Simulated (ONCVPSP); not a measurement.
## nobelium: ONCV pseudisation with LDA (Perdew-Wang 92), fully relativistic reference atom.

No, optimised norm-conserving Vanderbilt (ONCV), made with ONCVPSP 4.0.1 (LDA (Perdew-Wang 92), fully relativistic). Core [Xe] 4f14 5d10, reference 5f14 6s2 6p6 7s1.75 7p0.25. Waves: 6s+7s: rc 2.10 bohr, ncon 4, nbas 7, qcut 4.6 1/bohr, 2 projectors; 6p+7p: rc 2.35 bohr, ncon 4, nbas 7, qcut 6.7 1/bohr, 2 projectors; d scattering state at 0.02 Ha: rc 2.25 bohr, ncon 3, nbas 6, qcut 4.9 1/bohr, 1 projector; 5f: rc 0.85 bohr, ncon 3, nbas 7, qcut 15.2 1/bohr, local. Local part: the f channel. Core correction: none.

Open shells are filled in proportion to 2j + 1.

All-electron outer shells of the reference configuration (LDA (PZ), scalar-relativistic, ld1.x):

| shell | level (eV) | outermost node (bohr) | outermost maximum (bohr) |
| --- | --- | --- | --- |
| 5d | -147.06 | 0.36 | 0.65 |
| 6s | -64.88 | 0.64 | 1.09 |
| 6p | -26.41 | 0.73 | 1.35 |
| 5f | -6.50 | 0.36 | 0.79 |
| 7s | -4.71 | 1.45 | 3.04 |
| 7p | -1.12 | 1.94 | 4.95 |

(1) Does this generation succeed?

Answers

(1) No. ONCVPSP 4.0.1 stopped with "oncvpsp_r: lschvkbb convergence ERROR, n= 4 l= 3": the bound-state solver with the separable projectors failed.

The ONCVPSP run behind this lasted 3.4 s of wall time on one thread (processor not recorded).
